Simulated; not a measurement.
Reaction (hydrogen abstraction from the N–H bond): `CN[SiH2]F` + `[OH]`• → `C[N][SiH2]F`• + H₂O

Gas-phase electronic energies from the program, PBE0-D4/def2-TZVP geometries. CBS: MP2 limit from def2 TZ/QZ plus the TZ coupled-cluster correction, frozen cores. This one scheme is used for every species. Functionals use def2-TZVPP. HSE06 is defined as in plane-wave codes. Open shells (•) are unrestricted, without spin–orbit coupling. Each species was taken in one conformer, which may not be the lowest.

```csv
level,ΔE (kJ/mol),difference from CCSD(T)/CBS
PBE-D4,-60.5,-16.5
r2SCAN-D4,-53.5,-9.5
B97M-V,-48.1,-4.1
PBE0-D4,-44.9,-0.9
r2SCANh-D4,-48.7,-4.7
r2SCAN0-D4,-42.0,2.0
CAM-B3LYP-D4,-43.8,0.2
B2PLYP,-43.4,0.6
PBE-QIDH,-37.3,6.7
revPBE,-59.3,-15.3
r2SCAN0,-42.4,1.6
HSE06,-46.7,-2.7
CAM-B3LYP,-45.0,-1.0
LC-ωPBE,-41.8,2.2
HF/def2-SVP,7.4,51.4
MP2/CBS(def2),-45.4,-1.4
CCSD(T)/CBS,-44.0,0
```

Largest T1 diagnostic among the species: 0.015.

In def2-TZVPP, CCSD(T) changes the Hartree–Fock value by −30.9 kJ/mol (the triples alone add −2.6 kJ/mol) and MP2 changes it by −32.3 kJ/mol. From PBE to PBE0 (25 % exact exchange), in def2-TZVPP and without D4, ΔE moves by +15.8 kJ/mol. Leaving LDA and LC-ωPBE aside and taking each functional with its dispersion term where it has one, the values, not all of them listed here, spread over 29.7 kJ/mol, from PBE-D4 to BHLYP-D4. LDA lies −16.4 kJ/mol from PBE without D4.

CCSD(T)/CBS has its own doubt, a few kJ/mol and more with outer-core shells, so smaller differences from it don't rank the levels.

Wall times of runs on species here (2 to 10 atoms): PBE0-D4/def2-TZVPP single point (4 runs), 0.2 to 4 s each; r2SCAN0-D4/def2-TZVPP single point (4 runs), 0.4 to 7.5 s each; CCSD(T)/def2-SVP single point (4 runs), 0.15 to 6.5 s each; PBE0-D4/def2-TZVP vibrational analysis (4 runs), 0.8 s to 3.2 min each. They ran on 2 to 4 threads of AMD EPYC 7R13 or Arm Neoverse V2 (where recorded). Some hosts were shared, so the times are rough. The program was a development build.
